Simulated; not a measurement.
The structure below was handed to an optimiser as a first guess. Ti2H8, start arrangement: direct bond, ends eclipsed.

```xyz
10

Ti     0.0000     0.0000    -1.6000
Ti     0.0000     0.0000     1.6000
H      1.8449     0.0000    -2.0943
H      0.0000     1.8449    -2.0943
H     -1.8449     0.0000    -2.0943
H      0.0000    -1.8449    -2.0943
H      1.8449     0.0000     2.0943
H      0.0000     1.8449     2.0943
H     -1.8449     0.0000     2.0943
H      0.0000    -1.8449     2.0943
```
Charge 0, spin multiplicity 1.

### Question
Does this structure survive relaxation with PBE0-D3(BJ)/def2-TZVP, restricted, and what comes out?

### Answer
After 46 energy evaluations the energy has fallen by 183.8 kcal/mol and the atoms rearrange to a network that is three-dimensional, 13 bonds (4 H with 2 neighbours, 2 Ti with 7 neighbours). Against the start: Newly counted as bonds: Ti1–H7 (4.13 → 1.82 Å), Ti1–H10 (4.13 → 1.87 Å), Ti2–H4 (4.13 → 1.87 Å), Ti2–H5 (4.13 → 1.82 Å). The end point (C2h): minimum.

Final geometry:
```xyz
10

Ti    -0.0181    -0.5366    -1.0630
Ti     0.0182     0.5367     1.0630
H      1.1656     0.2276    -1.9400
H      0.0127     1.2454    -0.6727
H     -1.4084     0.1411    -0.0034
H     -0.0776    -1.3350    -2.5773
H      1.4085    -0.1411     0.0035
H      0.0775     1.3349     2.5774
H     -1.1656    -0.2275     1.9399
H     -0.0126    -1.2454     0.6726
```

Another start of this set ends 2.60 kcal/mol lower at this level (three-dimensional, 12 bonds (3 H with 2 neighbours, 1 Ti with 6 neighbours, 1 Ti with 7 neighbours); Cs). Bonds are judged by distance (1.2 times the sum of covalent radii, 1.32 for bridging hydrogen, 1.5 where pieces are held stiffly; atoms across a flat four-ring of two O, N, S or halogen bridges, and doubly bridged s-block atoms, are not joined).
